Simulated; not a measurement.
All-electron atom: Ra in [Rn] 7s2.

Calculated with a radial shooting solver on a logarithmic mesh with Libxc functionals: scalar-relativistic Kohn-Sham, exchange-only LDA, spin-polarised, spherical densities, point nucleus.

Energy parts (Ry):
total: -49904.5195
kinetic: 57742.3197
electron-nucleus: -125613.1259
Hartree: 18794.7323
exchange: -828.4457

Orbitals (lengths in bohr, moments of r in powers of bohr; <r^-3> diverges for s and p1/2):
[
 {"orbital": "1s", "occ.": "2", "eigenvalue (Ry)": "-7655.776", "<r^-3>": "-", "<1/r>": "113.7"},
 {"orbital": "2s", "occ.": "2", "eigenvalue (Ry)": "-1406.907", "<r^-3>": "-", "<1/r>": "26.75"},
 {"orbital": "2p", "occ.": "6", "eigenvalue (Ry)": "-1185.311", "<r^-3>": "39410", "<1/r>": "22.82"},
 {"orbital": "3s", "occ.": "2", "eigenvalue (Ry)": "-348.8527", "<r^-3>": "-", "<1/r>": "9.887"},
 {"orbital": "3p", "occ.": "6", "eigenvalue (Ry)": "-286.6396", "<r^-3>": "9391", "<1/r>": "8.769"},
 {"orbital": "3d", "occ.": "10", "eigenvalue (Ry)": "-229.0038", "<r^-3>": "1084", "<1/r>": "8.179"},
 {"orbital": "4s", "occ.": "2", "eigenvalue (Ry)": "-85.42266", "<r^-3>": "-", "<1/r>": "4.297"},
 {"orbital": "4p", "occ.": "6", "eigenvalue (Ry)": "-65.07396", "<r^-3>": "2409", "<1/r>": "3.814"},
 {"orbital": "4d", "occ.": "10", "eigenvalue (Ry)": "-43.38108", "<r^-3>": "250.5", "<1/r>": "3.442"},
 {"orbital": "4f", "occ.": "14", "eigenvalue (Ry)": "-19.91741", "<r^-3>": "54.32", "<1/r>": "3.086"},
 {"orbital": "5s", "occ.": "2", "eigenvalue (Ry)": "-17.71143", "<r^-3>": "-", "<1/r>": "1.896"},
 {"orbital": "5p", "occ.": "6", "eigenvalue (Ry)": "-11.61763", "<r^-3>": "530.5", "<1/r>": "1.636"},
 {"orbital": "5d", "occ.": "10", "eigenvalue (Ry)": "-4.98212", "<r^-3>": "42.43", "<1/r>": "1.321"},
 {"orbital": "6s", "occ.": "2", "eigenvalue (Ry)": "-2.49396", "<r^-3>": "-", "<1/r>": "0.7802"},
 {"orbital": "6p", "occ.": "6", "eigenvalue (Ry)": "-1.14218", "<r^-3>": "74.79", "<1/r>": "0.6103"},
 {"orbital": "7s", "occ.": "2", "eigenvalue (Ry)": "-0.19417", "<r^-3>": "-", "<1/r>": "0.2587"}
]

The highest occupied level is 7s at -2.642 eV. Summed over all electrons, <r^2> = 112.5 bohr^2, which gives a Langevin (diamagnetic) susceptibility term of -89.1 x 10^-6 cm^3/mol. For comparison, the ionisation energy in NIST's Atomic Spectra Database is 5.278 eV (measured). In exact Kohn-Sham theory the highest level is minus the ionisation energy, but local and semilocal functionals leave it too shallow, through self-interaction and a potential that decays too fast; potentials with the right tail come closer. The density falls to 0.001 e/bohr^3 at r = 5.50 bohr.

Beside tabulated values, note that scalar-relativistic runs lack spin-orbit coupling.

The calculation behind this needed 0.36 s of wall time on one thread (processor not recorded).
